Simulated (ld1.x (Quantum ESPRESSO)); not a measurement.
Results of a calculation; reference values are marked as such.
**Pseudopotentials across the periodic table**

Generated with ld1.x 7.5 (TM, RRKJ, ultrasoft, PAW), atompaw 4.2 or ONCVPSP 4.0.1. The cutoff is in Ry: for ld1.x and atompaw files where the sum of valence levels is converged to 10 mRy in a Bessel basis, for ONCV files where the hardest occupied wave has 1 mHa per electron of residual kinetic energy. The error is the largest all-electron minus pseudo excitation energy over each file’s own four to seven test configurations (ionisations up to +4, promotions, holes and added fractions of an electron), all of which were solved. The labels leave out finer settings (local radius, basis sizes, second energies), which also bear on the numbers. Spin-polarised tests are not counted. The rows are a selection from randomly drawn settings: files with unsolved tests, undetermined cutoffs or missed reference levels are left out.

A true bound ghost makes a file unfit for plane-wave use even where its test errors are small: the radial tests pick states by their node count and pass the ghost by.

```tsv
element	potential	cutoff (Ry)	largest error (meV)	bound ghosts
Mn	TM, BP86, scalar-relativistic, rc 2.25/1.45/1.20 (spd), local smoothed, core correction yes, reference 3p6 3d5 4s2 4p0	140	+125	s
Cu	ultrasoft, PBE, scalar-relativistic, rc 2.40/1.15/1.05 (spd), local smoothed, core correction yes, reference 3p6 3d9 4s2 4p0	140	-101	none
Ba	TM, LDA (PZ), scalar-relativistic, rc 3.50/4.20/2.90 (spd), local s, core correction no, reference 5d0 6s2 6p0	6	+262	none
Cf	PAW, LDA (PZ), scalar-relativistic, rc 1.72/2.16/2.72/1.10 (spdf), local smoothed, core correction yes, reference 5f10 6s2 6p6 6d1 7s1 7p0	160	-77	none
```

Fill in the row for Ti: TM semilocal, BP86, non-relativistic, rc 1.60/1.35/1.35 (spd), local d, core correction yes, reference 3s2 3p6 3d1 4s0 4p0.

cutoff 90 Ry, largest error +989 meV, bound ghosts: none.

Cost: 5 timed runs behind this took 0.9 to 3.1 s of wall time each (median 1.5 s), on one thread (processor not recorded).
